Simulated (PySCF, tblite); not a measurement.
Isomers of C5H9NOSi. Computed with GFN2-xTB (tblite): harmonic, unscaled wavenumbers at the GFN2-xTB geometry, gas phase. Against measured fundamentals such values can be off by several per cent, at times by over 20. Modes of hydrogen on silicon can be 10 to 20 % off. One conformer each.

Electronic energies: PBE0/pcSseg-1 single points on the GFN2-xTB geometries (PySCF, gas phase).

| SMILES | electronic energy, lowest = 0 (kJ/mol) |
| --- | --- |
| NC(=O)C1=C[C@@H]([SiH3])C1 | 86.0 |
| O=C1CC=C([SiH3])CN1 | 0.0 |
| C#C[C@@H](C)NC(=O)[SiH3] | 182.5 |
| N#C[C@@H]1COCC[SiH2]1 | 47.7 |

Q: How do GFN2-xTB zero-point energies change the relative energies?

A: 
| SMILES | ZPE (kJ/mol) | of it from modes above 1550 cm⁻¹ | electronic (kJ/mol) | with ZPE, lowest = 0 (kJ/mol) | lowest mode (cm⁻¹) | rings |
| --- | --- | --- | --- | --- | --- | --- |
| O=C1CC=C([SiH3])CN1 | 331.4 | 170.4 | 0.0 | 0.0 | 59 | 1 |
| N#C[C@@H]1COCC[SiH2]1 | 339.2 | 164.4 | 47.7 | 55.5 | 76 | 1 |
| NC(=O)C1=C[C@@H]([SiH3])C1 | 326.3 | 175.1 | 86.0 | 80.9 | 60 | 1 |
| C#C[C@@H](C)NC(=O)[SiH3] | 321.0 | 177.6 | 182.5 | 172.1 | 25 | 0 |

The zero-point energies span 18.2 kJ/mol, from `C#C[C@@H](C)NC(=O)[SiH3]` to `N#C[C@@H]1COCC[SiH2]1`. The order is unchanged.

Q: And how do the electronic energies of GFN2-xTB itself compare?

A: `O=C1CC=C([SiH3])CN1` 0.0; `N#C[C@@H]1COCC[SiH2]1` 98.4; `NC(=O)C1=C[C@@H]([SiH3])C1` 111.5; `C#C[C@@H](C)NC(=O)[SiH3]` 175.7 kJ/mol, lowest = 0. Against the energies above, taken from the same isomer `O=C1CC=C([SiH3])CN1`, the largest difference is 50.7 kJ/mol.

Q: What do entropy and thermal enthalpy add at 298.15 K and 1 bar (rigid rotor, harmonic oscillator, one conformer each)?

A: 
```
                    SMILES  point group  symmetry number  S (J/(mol K))  H − H(0) (kJ/mol)  ZPE + H − H(0) − TS (kJ/mol)
       O=C1CC=C([SiH3])CN1           C1                1          389.0              26.25                         241.7
     N#C[C@@H]1COCC[SiH2]1           C1                1          377.1              25.07                         251.8
NC(=O)C1=C[C@@H]([SiH3])C1           C1                1          405.2              28.33                         233.8
```

Not tabulated: `C#C[C@@H](C)NC(=O)[SiH3]` (lowest mode only 25 cm⁻¹).

Wall times with 17 atoms in the input: PBE0/pcSseg-1 NMR shielding in PySCF (4 runs), 32 to 56 s each. They ran on one thread of Arm Neoverse N1 or Arm Neoverse V1. Each time covers all that its run computed. The hosts were shared with other jobs.
